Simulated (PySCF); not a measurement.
PySCF input (MN15/def2-TZVPD):

```python
from pyscf import gto, scf, dft

mol = gto.M(
    atom='''
    B     0.06491544   -0.21498043    0.25707852
    F     1.22275782   -0.93661742    0.43030786
    F    -0.78669751   -0.50748319    1.29658072
    S    -0.26557000    0.87948797   -1.05171187
    ''',
    basis='def2-tzvpd',
    charge=-1,
    spin=0,
    verbose=4,
)

mf = dft.RKS(mol, xc='mn15').density_fit(auxbasis='def2-universal-jkfit')
mf.grids.level = 4
mf.conv_tol = 1e-9
mf.max_cycle = 100
mf.max_memory = 1500
mf.kernel()
if not mf.converged:
    mf = mf.newton()
    mf.kernel(mf.make_rdm1())
mf.analyze()
```

Output:

```
PySCF version 2.14.0

[INPUT] verbose = 4
[INPUT] num. atoms = 4
[INPUT] num. electrons = 40
[INPUT] charge = -1
[INPUT] spin (= nelec alpha-beta = 2S) = 0
[INPUT] symmetry False subgroup None
[INPUT] Mole.unit = angstrom
[INPUT] Symbol           X                Y                Z      unit          X                Y                Z       unit  Magmom
[INPUT]  1 B      0.064915440000  -0.214980430000   0.257078520000 AA    0.122672402856  -0.406254134841   0.485807995309 Bohr   0.0
[INPUT]  2 F      1.222757820000  -0.936617420000   0.430307860000 AA    2.310677396470  -1.769950407297   0.813164004648 Bohr   0.0
[INPUT]  3 F     -0.786697510000  -0.507483190000   1.296580720000 AA   -1.486642836777  -0.959004241921   2.450182459191 Bohr   0.0
[INPUT]  4 S     -0.265570000000   0.879487970000  -1.051711870000 AA   -0.501854566901   1.661991393150  -1.987447396254 Bohr   0.0

nuclear repulsion = 133.100332656901
number of shells = 57
number of NR pGTOs = 234
number of NR cGTOs = 163
basis = def2-tzvpd
ecp = {}

******** <class 'pyscf.df.df_jk.DFRKS'> ********
method = DFRKS
initial guess = minao
damping factor = 0
level_shift factor = 0
DIIS = <class 'pyscf.scf.diis.CDIIS'>
diis_start_cycle = 1
diis_space = 8
diis_damp = 0
SCF conv_tol = 1e-09
SCF conv_tol_grad = None
SCF max_cycles = 100
direct_scf = False
XC library pyscf.dft.libxc version 7.1.2
    S. Lehtola, C. Steigemann, M. J. T. Oliveira, and M. A. L. Marques,  SoftwareX 7, 1–5 (2018)
XC functionals = mn15
    H. S. Yu, X. He, S. L. Li, and D. G. Truhlar,  Chem. Sci. 7, 5032–5051 (2016)
    H. S. Yu, X. He, S. L. Li, and D. G. Truhlar,  Chem. Sci. 7, 5032–5051 (2016)
radial grids:
    Treutler-Ahlrichs [JCP 102, 346 (1995); DOI:10.1063/1.469408] (M4) radial grids

becke partition: Becke, JCP 88, 2547 (1988); DOI:10.1063/1.454033
pruning grids: <function nwchem_prune>
grids dens level: 4
symmetrized grids: False
atomic radii adjust function: <function treutler_atomic_radii_adjust>
small_rho_cutoff = 0
Set gradient conv threshold to 3.16228e-05
Initial guess from minao.
tot grids = 114472
******** <class 'pyscf.df.df.DF'> ********
auxbasis = def2-universal-jkfit
init E= -622.876903909075
  HOMO = -0.312011669540545  LUMO = -0.0125285012372002  gap/eV = 8.14935
cycle= 1 E= -622.652636534549  delta_E= 0.224  |g|= 0.778  |ddm|= 1.77
  HOMO = 0.020885901616231  LUMO = 0.169527083192746  gap/eV = 4.04473
cycle= 2 E= -622.61340797167  delta_E= 0.0392  |g|= 1.04  |ddm|= 1.01
  HOMO = -0.0402178047066966  LUMO = 0.165660568323299  gap/eV = 5.60224
[...]
cycle= 10 E= -622.771114110458  delta_E= -1.53e-10  |g|= 5.46e-06  |ddm|= 9.14e-05
  HOMO = -0.0633668771600151  LUMO = 0.163475064020895  gap/eV = 6.17268
Extra cycle  E= -622.771114110462  delta_E= -4.32e-12  |g|= 4.76e-06  |ddm|= 1.69e-05
converged SCF energy = -622.771114110462
**** SCF Summaries ****
Total Energy =                        -622.771114110462122
Nuclear Repulsion Energy =             133.100332656901458
One-electron Energy =                -1136.705755981141010
Two-electron Energy =                  380.834309213777487
Two-electron Coulomb Energy =          431.532650871818873
DFT Exchange-Correlation Energy =      -50.698341658041393
HOMO-LUMO gap [eV] =                     6.172683626999887
**** MO energy ****
MO #1   energy= -87.522302030742   occ= 2
MO #2   energy= -24.0888868116577  occ= 2
MO #3   energy= -24.0888761117202  occ= 2
MO #4   energy= -7.43990091880454  occ= 2
MO #5   energy= -6.59437197055301  occ= 2
MO #6   energy= -5.62861888591724  occ= 2
MO #7   energy= -5.62601137880145  occ= 2
MO #8   energy= -5.6221088984188   occ= 2
MO #9   energy= -1.06117515900919  occ= 2
MO #10  energy= -1.0237354532278   occ= 2
MO #11  energy= -0.508048872395811 occ= 2
MO #12  energy= -0.420895363040696 occ= 2
MO #13  energy= -0.373024858631119 occ= 2
MO #14  energy= -0.34077511534727  occ= 2
MO #15  energy= -0.323942890416121 occ= 2
MO #16  energy= -0.288540079192732 occ= 2
MO #17  energy= -0.269265001770311 occ= 2
MO #18  energy= -0.167894543152087 occ= 2
MO #19  energy= -0.0806344295637187 occ= 2
MO #20  energy= -0.0633668771600151 occ= 2
MO #21  energy= 0.163475064020895  occ= 0
MO #22  energy= 0.194094718045019  occ= 0
MO #23  energy= 0.201029342391498  occ= 0
MO #24  energy= 0.202973819424064  occ= 0
MO #25  energy= 0.235073050162291  occ= 0
MO #26  energy= 0.247483737577258  occ= 0
MO #27  energy= 0.249654836383999  occ= 0
MO #28  energy= 0.280440187278664  occ= 0
MO #29  energy= 0.285446525017065  occ= 0
MO #30  energy= 0.300121008801084  occ= 0
MO #31  energy= 0.31614993840818   occ= 0
MO #32  energy= 0.329765171298105  occ= 0
MO #33  energy= 0.345584841304589  occ= 0
MO #34  energy= 0.347589728561235  occ= 0
MO #35  energy= 0.358809654347738  occ= 0
MO #36  energy= 0.368865370516344  occ= 0
MO #37  energy= 0.38158571585356   occ= 0
MO #38  energy= 0.382438885604726  occ= 0
MO #39  energy= 0.401508830696213  occ= 0
MO #40  energy= 0.426888341161353  occ= 0
MO #41  energy= 0.44372045829748   occ= 0
MO #42  energy= 0.450591402895654  occ= 0
MO #43  energy= 0.461402205819482  occ= 0
MO #44  energy= 0.475676876718591  occ= 0
MO #45  energy= 0.481575129716572  occ= 0
MO #46  energy= 0.518472291434678  occ= 0
MO #47  energy= 0.522238415389294  occ= 0
MO #48  energy= 0.539997648794861  occ= 0
MO #49  energy= 0.576122213016778  occ= 0
MO #50  energy= 0.584932967446225  occ= 0
MO #51  energy= 0.602594006766174  occ= 0
MO #52  energy= 0.711519094878406  occ= 0
MO #53  energy= 0.718439691979178  occ= 0
MO #54  energy= 0.724178548705705  occ= 0
MO #55  energy= 0.751294040216613  occ= 0
MO #56  energy= 0.755258064029788  occ= 0
MO #57  energy= 0.790271892562897  occ= 0
MO #58  energy= 0.791911205948194  occ= 0
MO #59  energy= 0.805362549612435  occ= 0
MO #60  energy= 0.815188283660014  occ= 0
MO #61  energy= 0.830773036412449  occ= 0
MO #62  energy= 0.832863980087051  occ= 0
MO #63  energy= 0.837378291179009  occ= 0
MO #64  energy= 0.843895091592825  occ= 0
MO #65  energy= 0.856024037949387  occ= 0
MO #66  energy= 0.867897775501723  occ= 0
MO #67  energy= 0.871343690399816  occ= 0
MO #68  energy= 0.903614020563011  occ= 0
MO #69  energy= 0.942154557986074  occ= 0
MO #70  energy= 0.947764050102512  occ= 0
MO #71  energy= 1.03025296780972   occ= 0
MO #72  energy= 1.04186028640336   occ= 0
MO #73  energy= 1.13918451846245   occ= 0
MO #74  energy= 1.18959157833037   occ= 0
MO #75  energy= 1.19215826766176   occ= 0
MO #76  energy= 1.21373960613105   occ= 0
MO #77  energy= 1.24868425647188   occ= 0
MO #78  energy= 1.25495442853456   occ= 0
MO #79  energy= 1.28812140473829   occ= 0
MO #80  energy= 1.29356637909558   occ= 0
MO #81  energy= 1.39313895965803   occ= 0
MO #82  energy= 1.42896603312616   occ= 0
MO #83  energy= 1.47485712365137   occ= 0
MO #84  energy= 1.51568898194656   occ= 0
MO #85  energy= 1.52085730458902   occ= 0
MO #86  energy= 1.74664545056861   occ= 0
MO #87  energy= 1.77431702711959   occ= 0
MO #88  energy= 1.77919581819181   occ= 0
MO #89  energy= 1.80541611508832   occ= 0
MO #90  energy= 1.85773835725987   occ= 0
MO #91  energy= 1.85993231504667   occ= 0
MO #92  energy= 1.88187834071548   occ= 0
MO #93  energy= 1.8858823164529    occ= 0
MO #94  energy= 1.89648376546722   occ= 0
MO #95  energy= 1.91383090568606   occ= 0
MO #96  energy= 2.01045796684177   occ= 0
MO #97  energy= 2.05903031005639   occ= 0
MO #98  energy= 2.09103307003439   occ= 0
MO #99  energy= 2.09488042316168   occ= 0
MO #100 energy= 2.09649938666888   occ= 0
MO #101 energy= 2.143701098586     occ= 0
MO #102 energy= 2.15445295352738   occ= 0
MO #103 energy= 2.15858563367205   occ= 0
MO #104 energy= 2.16773248454844   occ= 0
MO #105 energy= 2.22920961646626   occ= 0
MO #106 energy= 2.29541119537478   occ= 0
MO #107 energy= 2.34639606287353   occ= 0
[...]
```

It need not be the lowest isomer of its formula. Whether it binds its extra electron was not tested at this geometry.
